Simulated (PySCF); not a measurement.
Species: C5H9NO.
Bonds: C1–C2, C2–O3 (double), C2–N4, N4–C5 (double), C5–C6, C5–C7. Hydrogens: H8, H9, H10 on C1; H11, H12, H13 on C6; H14, H15, H16 on C7.

All values: CAM-B3LYP/def2-SVPD (PySCF, non-relativistic), on one gas-phase PBE0-D3(BJ)/def2-SVP geometry that isn't relaxed in the solvent. The solvent is an IEF-PCM continuum (Bondi radii, 1.10 Å for H, scaled by 1.2), and excitations are vertical TDDFT with non-equilibrium linear response and a frozen core. Specific hydrogen bonds and non-electrostatic terms are outside this model.

Gas-phase singlets (H = HOMO, L = LUMO):

| state | E (eV) | λ (nm) | f | leading configurations |
| --- | --- | --- | --- | --- |
| S1 | 4.704 | 264 | 0.005 | H→L 85% |
| S2 | 5.373 | 231 | 0.001 | H→L+2 46%, H-1→L 36% |
| S3 | 6.628 | 187 | 0.077 | H-1→L 52%, H→L+2 23%, H→L+1 12% |
| S4 | 7.047 | 176 | 0.013 | H→L+1 64% |
| S5 | 7.225 | 172 | 0.149 | H-2→L 66%, H-2→L+2 19% |

What are the lowest 5 singlets in chloroform (ε = 4.711)?

```json
{"state": "S1", "E (eV)": "4.849", "λ (nm)": "256", "f": "0.010", "leading configurations": "H→L 87%", "change by rank (eV)": "+0.145"}
{"state": "S2", "E (eV)": "5.513", "λ (nm)": "225", "f": "0.001", "leading configurations": "H-1→L 35%, H→L+2 30%, H→L+1 22%", "change by rank (eV)": "+0.140"}
{"state": "S3", "E (eV)": "6.761", "λ (nm)": "183", "f": "0.174", "leading configurations": "H-1→L 50%, H→L+1 30%, H→L+2 11%", "change by rank (eV)": "+0.133"}
{"state": "S4", "E (eV)": "7.041", "λ (nm)": "176", "f": "0.198", "leading configurations": "H-2→L 73%, H-2→L+2 8%", "change by rank (eV)": "-0.006"}
{"state": "S5", "E (eV)": "7.309", "λ (nm)": "170", "f": "0.043", "leading configurations": "H-1→L+1 26%, H-1→L+2 21%, H→L+1 18%", "change by rank (eV)": "+0.084"}
```

The ground-state energy changes by -0.250 eV from gas to chloroform. By how much does the total energy of gas-phase S1 change?

E(S1) = E(S0) + excitation energy, so it changes by -0.250 + 0.145 = -0.105 eV: it is lowered less than the ground state, which is what a blue shift means. This is the vertical state, with the slow part of the continuum still set for S0.

How do the frontier levels move from gas to chloroform?

```
orbital  gas (eV)  solvent (eV)  change (eV)                  Löwdin shares, gas              Löwdin shares, solvent
 LUMO+2      1.47          1.48        +0.01   C2 26 %, O3 20 %, N4 15 %, C5 7 %  C2 17 %, O3 13 %, N4 12 %, C6 10 %
 LUMO+1      1.05          1.22        +0.17    C7 18 %, C6 16 %, C5 8 %, C1 8 %  C2 15 %, C7 12 %, O3 10 %, C6 10 %
   LUMO      0.36          0.39        +0.03  C5 28 %, N4 24 %, O3 11 %, C2 11 %  C5 26 %, N4 22 %, C2 14 %, O3 13 %
   HOMO     -8.60         -8.76        -0.16    O3 46 %, N4 26 %, C2 8 %, C1 6 %    O3 40 %, N4 30 %, C2 8 %, C1 5 %
 HOMO-1     -9.67         -9.83        -0.16   O3 38 %, N4 32 %, C2 10 %, C5 8 %    O3 39 %, N4 30 %, C5 9 %, C2 8 %
 HOMO-2    -10.28        -10.24        +0.04    N4 39 %, C5 21 %, C1 7 %, C2 7 %    N4 38 %, C5 19 %, C1 8 %, C2 7 %
 HOMO-3    -11.68        -11.76        -0.08   O3 36 %, C1 18 %, C2 17 %, H8 8 %   O3 34 %, C1 20 %, C2 15 %, H8 8 %
```

The HOMO–LUMO gap goes from 8.96 to 9.15 eV. Rows go by rank; for LUMO+1 and LUMO+2 the atom shares or the degeneracy differ between the runs, so the row needn't follow one orbital.

Shape of the structure used: `[CH3:1][C:2](=[O:3])[N:4]=[C:5]([CH3:6])[CH3:7]`: C1–C2–N4–C5 117°.

Run times: of two timed runs behind this (TDDFT CAM-B3LYP/def2-SVPD; inputs of 16 atoms), the shorter took 25 s of wall time and the longer 31 s, on one thread of Intel Xeon 6975P-C. The hosts were shared with other jobs, which can slow a run.
